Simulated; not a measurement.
Reactions of C$_{8}$H$_{18}$, SMILES `CCCCC(C)CC`.

Computed with an electronic-structure code on PBE0-D4/def2-TZVP structures; ΔE is electronic, products minus reactants. CCSD(T)/CBS adds triple-zeta CCSD(T) − MP2 to the extrapolated MP2 energy (def2 sets, frozen cores). This one scheme is used for every species. DFT in def2-TZVPP. B3LYP here is the variant with VWN-RPA as its local correlation; programs differ in this. Elements past krypton have def2 core potentials. For Sn outer-core shells are correlated without core-valence functions, which leaves a few kJ/mol of doubt a bond. One conformer a species, not always the lowest.

| reaction | B3LYP-D4 (kJ/mol) | PBE0-D4 (kJ/mol) | MP2/CBS(def2) (kJ/mol) | PBE-D4 (kJ/mol) | CCSD(T)/CBS(def2) (kJ/mol) |
| --- | --- | --- | --- | --- | --- |
| `CCCCC(C)CC` + `[OH][Al]([Cl])[Cl]` → `CC[O][Al]([Cl])[Cl]` + `CCCCCC` | 38 | 46 | 60 | 44 | 53 |
| `CCCCC(C)CC` + H₂ → propane + `CCC(C)C` | -68 | -66 | -57 | -64 | -61 |
| `CCCCC(C)CC` + `CCC(C)O` → `CC[C@H](C)O[C@@H](C)CC` + `CCCC` | 7 | 14 | 23 | 12 | 18 |
| `CCCCC(C)CC` + `[OH][Al]([F])[F]` → `CC[O][Al]([F])[F]` + `CCC(C)CC` | 38 | 46 | 59 | 43 | 52 |
| `CCCCC(C)CC` + `[CH3][SnH]([F])[SH]` → `C[S][SnH]([CH3])[F]` + `CCCC(C)CC` | 11 | 13 | 13 | 10 | 14 |
| `CCCCC(C)CC` + `C[Si]O` → `CO[Si]C` + `CCCC(C)CC` | 44 | 51 | 60 | 48 | 55 |

Largest T1 diagnostic: 0.014, for `CO[Si]C`.

Wall-clock times of runs on species here: PBE0-D4/def2-TZVP vibrational analysis (12 runs), 0.15 s to 3.1 min each. They ran on 2 to 4 threads of various AMD EPYC, Arm Neoverse and Intel Xeon processors (where recorded), plus one NVIDIA H100 GPU for one of the runs. Some shared hosts and GPUs; development build.
